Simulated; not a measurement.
Gas-phase electronic energies from the program, PBE0-D4/def2-TZVP geometries. CCSD(T)/CBS is the MP2 limit (def2-TZVPP, def2-QZVPP) plus CCSD(T) − MP2 in def2-TZVPP, frozen cores. This one scheme is used for every species. Functionals use def2-TZVPP. One conformer a species, not always the lowest.

Reaction (ligand exchange at a B–C bond): `FBC1(F)C=N1` + NH₃ → `NBF` + `FC1C=N1`

`FBC1(F)C=N1`:

Z-matrix (Å, degrees):
```
C
B 1 1.550
C 1 1.443 2 124.6
F 1 1.366 2 116.7 3 -159.3
N 1 1.515 2 118.9 3 59.0
F 2 1.315 1 119.8 3 155.1
H 2 1.196 1 120.8 3 -24.4
H 3 1.082 1 150.9 2 -86.7
```

NH₃:

```xyz
4

N     0.087   -0.062    0.261
H     0.742   -0.385   -0.441
H    -0.808   -0.488    0.050
H    -0.021    0.936    0.130
```

`NBF`:

Cartesian coordinates in Å:
```
N 0.084 -0.722 -0.041
B -0.038 0.658 0.065
F -1.040 1.276 -0.569
H 0.817 -1.234 0.415
H -0.553 -1.288 -0.578
H 0.731 1.311 0.709
```

`FC1C=N1`:

Z-matrix (Å, degrees):
```
C
C 1 1.419
N 1 1.468 2 51.7
F 1 1.361 2 119.3 3 101.6
H 1 1.084 2 126.3 3 -102.2
H 2 1.082 1 154.7 3 -175.0
```

CCSD(T)/CBS gives -28.2 kcal/mol.

(1) Another level gave -28.6 kcal/mol. Which?
A. LC-ωPBE/def2-TZVPP
B. CCSD(T)/def2-TZVPP
C. HF/def2-TZVPP
D. BLYP-D4/def2-TZVPP

(2) What do rigid-rotor, harmonic-oscillator terms from PBE0-D4/def2-TZVP frequencies (298.15 K, 1 bar) make of the CCSD(T)/CBS value? (Estimate.)

Largest T1 diagnostic among the species: 0.013.

Results:

(1) B. CCSD(T)/def2-TZVPP -28.6, LC-ωPBE -30.4, BLYP-D4 -27.6, HF/def2-TZVPP -31.8 kcal/mol.

(2) Computed: ΔZPE = +1.9 kcal/mol, ΔH = -27.2 kcal/mol, ΔS = 11 J/(mol·K), ΔG = -27.9 kcal/mol.

Leaving LDA and LC-ωPBE aside and taking each functional with its dispersion term where it has one, the values, not all of them listed here, spread over 3.5 kcal/mol, from BHLYP-D4 to revPBE-D4. LDA lies −1.9 kcal/mol from PBE without D4. The D4 term adds +0.8 kcal/mol with B3LYP and +0.5 kcal/mol with PBE0; it sums over pairs of atoms, weighted by their polarisabilities, and B3LYP, whose exchange is more repulsive, gets the larger term. From r2SCAN to r2SCAN0 (25 % exact exchange), in def2-TZVPP and without D4, ΔE moves by −1.2 kcal/mol.

B3LYP here is the variant with VWN-RPA as its local correlation; programs differ in this.

CCSD(T)/CBS has its own doubt, a few kJ/mol and more with outer-core shells, so smaller differences from it don't rank the levels.

Wall times of runs on species here (4 to 8 atoms): BLYP-D4/def2-TZVPP single point (4 runs), 0.4 to 1.6 s each; PBE0-D4/def2-TZVPP single point (4 runs), 0.45 to 2.5 s each; PBE-D4/def2-TZVPP single point (4 runs), 0.45 to 2 s each; PBE0-D4/def2-TZVP relaxation (4 runs), 2.4 to 36 s each; MP2/def2-QZVPP single point (2 runs), 8.5 to 20 s each; CCSD(T)/def2-QZVPP single point (2 runs), 10 s to 2.8 min each. They ran on 2 threads of various AMD EPYC, Arm Neoverse and Intel Xeon processors (where recorded). Some hosts were shared, so the times are rough. The program was a development build.
